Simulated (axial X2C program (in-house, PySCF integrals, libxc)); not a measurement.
OPaS: the levels of the configuration f(δφ)0 s1 f(π)0

Computed with an in-house all-electron X2C program for linear molecules (integrals from PySCF): two-component X2C with atomic mean-field Coulomb and Gaunt terms, basis O dyall-v2z, Pa dyall-v2z, S dyall-v2z (cores contracted in-house). Orbitals come from Hartree–Fock averaged over the configuration Pa f(δφ)0 s1 f(π)0; CI then distributes these electrons over the f(δφ), s, f(π) shells of Pa.

O–Pa–S held linear, bonds 1.780 and 2.150 Å (the second held) (near the minimum of the configuration average).

Active spinors (ω > 0):

```json
{"shell": "f(δφ)", "ω": "3/2", "ε (eV)": "4.47", "character": "95% Pa f, 4% Pa p"}
{"shell": "f(δφ)", "ω": "5/2", "ε (eV)": "4.73", "character": "100% Pa f"}
{"shell": "f(δφ)", "ω": "5/2", "ε (eV)": "4.93", "character": "99% Pa f"}
{"shell": "f(δφ)", "ω": "7/2", "ε (eV)": "5.12", "character": "100% Pa f"}
{"shell": "s", "ω": "1/2", "ε (eV)": "-2.95", "character": "66% Pa s, 25% Pa d, 4% S p"}
{"shell": "f(π)", "ω": "1/2", "ε (eV)": "7.86", "character": "78% Pa f, 9% S p, 7% Pa p"}
{"shell": "f(π)", "ω": "3/2", "ε (eV)": "7.90", "character": "77% Pa f, 9% Pa p, 9% S p"}
```

Lowest levels of this model:

```csv
Ω,energy (cm⁻¹),g∥,μ (D),configuration
1/2,0,2.00,-0.97,100% s1
5/2,25698,4.40,-0.08,100% f(δφ)1
3/2,25953,2.09,0.09,100% f(δφ)1
```

g∥ is the magnitude of 2⟨Lz + ge Sz⟩ for the +Ω component. μ is positive if the S end is positive.

(1) From Ω and g∥ of the lowest level, whose 2⟨Lz + ge Sz⟩ is positive, find ⟨Sz⟩ and ⟨Lz⟩ (ge = 2.0023).

Occupations of the active spinors in the lowest level by ω, shell by shell in order of energy: -7/2: 0.00; -5/2: 0.00 0.00; -3/2: 0.00 0.00; -1/2: 0.00 0.00; 1/2: 1.00 0.00; 3/2: 0.00 0.00; 5/2: 0.00 0.00; 7/2: 0.00. The leading determinant has weight 1.00 among 2.

This point took 1.8 s on 1 thread of Arm Neoverse V2 (shared host).

There is no dynamic correlation: spin–orbit spacings and, for f shells, spacings inside one term are the most reliable numbers, splittings between terms come out too wide, and energies between configurations are not reliable, so the lowest level need not be the ground state of the molecule. At most 6 roots were kept for each Ω > 0 (twice that for Ω = 0) within 3.5 eV of the lowest, so higher up levels can be missing between those listed; levels with Ω > 0 are doubly degenerate and listed once, Ω = 0 levels singly. States that fill the shells left empty in the average are placed too high. The molecule was held linear; bending was not examined.

## Answers

(1) Ω = ⟨Lz⟩ + ⟨Sz⟩ = 1/2 and ⟨Lz⟩ + ge⟨Sz⟩ = 1.000, so ⟨Sz⟩ = 0.50 and ⟨Lz⟩ = 0.00.
